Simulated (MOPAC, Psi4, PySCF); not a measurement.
Approach curve of the dimer CHF3 ··· BF3 (SMILES FC(F)F and FB(F)F). Monomers: optimised at B3LYP-D3(BJ) (def2-TZVP), held rigid. Orientation: a higher rigid-body minimum at GFN2-xTB. Only R, the distance of the centres of mass, is varied, so the lowest point isn't the relaxed dimer.

Geometry at R = 3.24 Å (first 5 atoms: monomer A):
```
9

F      1.1821    -0.4740    -0.3460
C     -0.0048     0.0581    -0.0228
F     -0.9717    -0.7222    -0.5254
F     -0.1173     0.0676     1.3127
H     -0.0883     1.0705    -0.4186
F     -2.0155    -3.6176    -0.2718
B     -1.6324    -2.9813     0.8143
F     -2.5014    -2.2748     1.5043
F     -0.3794    -3.0491     1.2095
```

- HF/aug-cc-pVDZ, counterpoise-corrected (Psi4)
- RKS-B3LYP/6-31G* = PySCF 2.14.0 with restricted B3LYP/6-31G*, spherical d, no counterpoise correction
- PM6, restricted, heats of formation (MOPAC)
- SAPT0/jun-cc-pVDZ, frozen core (Psi4)

Interaction energies in kcal/mol:

```json
[
 {"R / Å": "2.62", "HF/aug-cc-pVDZ": "8.87", "RKS-B3LYP/6-31G*": "1.03", "PM6": "7.90"},
 {"R / Å": "2.82", "HF/aug-cc-pVDZ": "3.74", "RKS-B3LYP/6-31G*": "-2.40", "PM6": "5.08"},
 {"R / Å": "3.07", "HF/aug-cc-pVDZ": "0.86", "RKS-B3LYP/6-31G*": "-3.59", "PM6": "2.41"},
 {"R / Å": "3.24", "HF/aug-cc-pVDZ": "0.02", "RKS-B3LYP/6-31G*": "-3.55", "PM6": "1.27"},
 {"R / Å": "3.45", "HF/aug-cc-pVDZ": "-0.43", "RKS-B3LYP/6-31G*": "-3.13", "PM6": "0.48"},
 {"R / Å": "3.68", "HF/aug-cc-pVDZ": "-0.56", "RKS-B3LYP/6-31G*": "-2.49", "PM6": "0.10"},
 {"R / Å": "3.98", "HF/aug-cc-pVDZ": "-0.51", "RKS-B3LYP/6-31G*": "-1.64", "PM6": "-0.05"},
 {"R / Å": "4.22", "HF/aug-cc-pVDZ": "-0.43", "RKS-B3LYP/6-31G*": "-1.07", "PM6": "-0.06"},
 {"R / Å": "4.76", "HF/aug-cc-pVDZ": "-0.27", "RKS-B3LYP/6-31G*": "-0.33", "PM6": "-0.04"},
 {"R / Å": "5.45", "HF/aug-cc-pVDZ": "-0.16", "RKS-B3LYP/6-31G*": "-0.10", "PM6": "-0.02"},
 {"R / Å": "6.41", "HF/aug-cc-pVDZ": "-0.08", "RKS-B3LYP/6-31G*": "-0.05", "PM6": "-0.01"},
 {"R / Å": "7.74", "HF/aug-cc-pVDZ": "-0.04", "RKS-B3LYP/6-31G*": "-0.02", "PM6": "0.00"}
]
```

### Question
Predict the corresponding SAPT0/jun-cc-pVDZ column.

### Answer
2.62: 5.39; 2.82: 1.29; 3.07: -0.77; 3.24: -1.23; 3.45: -1.34; 3.68: -1.21; 3.98: -0.94; 4.22: -0.74; 4.76: -0.44; 5.45: -0.24; 6.41: -0.11; 7.74: -0.05 (kcal/mol).
